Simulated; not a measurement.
Species: neutral lawrencium. Configuration: [Rn] 5f14 7s2 7p1. Method: scalar-relativistic Kohn-Sham, r2SCAN, spin-polarised, spherical densities, finite nucleus; open shells are filled with parallel spins first (spin-orbit coupling, left out, can overturn this in heavy ions); meta-GGA in the generalised Kohn-Sham scheme; Fermi nuclear charge, rms radius 5.95 fm (estimated from 0.836 A^(1/3) + 0.57 fm); computed with a radial shooting solver on a logarithmic mesh with Libxc functionals.

Radial electron density D(r) = 4 pi r^2 rho(r):

r (bohr),D(r) (e/bohr),spin D(r)
0.001843,77.54,-0.000195
0.002559,102.9,-0.000234
0.003552,128.6,-0.000238
0.004971,148.9,-0.000156
0.0069,155.4,0.0000758
0.009656,146.1,0.000528
0.0134,134.1,0.00114
0.01861,144.3,0.00167
0.02604,185.0,0.00165
0.03614,209.9,0.000770
0.05058,181.3,-0.0000420
0.07021,170.1,0.00126
0.09747,205.5,0.00272
0.1364,167.0,-0.000414
0.1893,137.1,0.00198
0.2649,152.1,0.00395
0.3678,82.06,0.0000684
0.5106,57.12,0.0123
0.7145,49.23,-0.00641
0.9918,27.48,0.0242
1.388,13.46,0.0350
1.927,4.623,-0.0204
2.675,1.505,0.0581
3.743,0.8509,0.235
5.195,0.3892,0.233
7.27,0.09639,0.0828
10.09,0.01181,0.0115
14.01,0.0005369,0.000535

D(r) has 5 maxima, at r = 0.00668, 0.0356, 0.102, 0.245, 0.562 bohr, and minima at 0.0143, 0.0633, 0.176, 0.487 bohr, inside which lie 1.80, 10.69, 30.31, 63.18 electrons.

Time and hardware: the run behind this needed 0.46 s of wall time on one thread (processor not recorded).
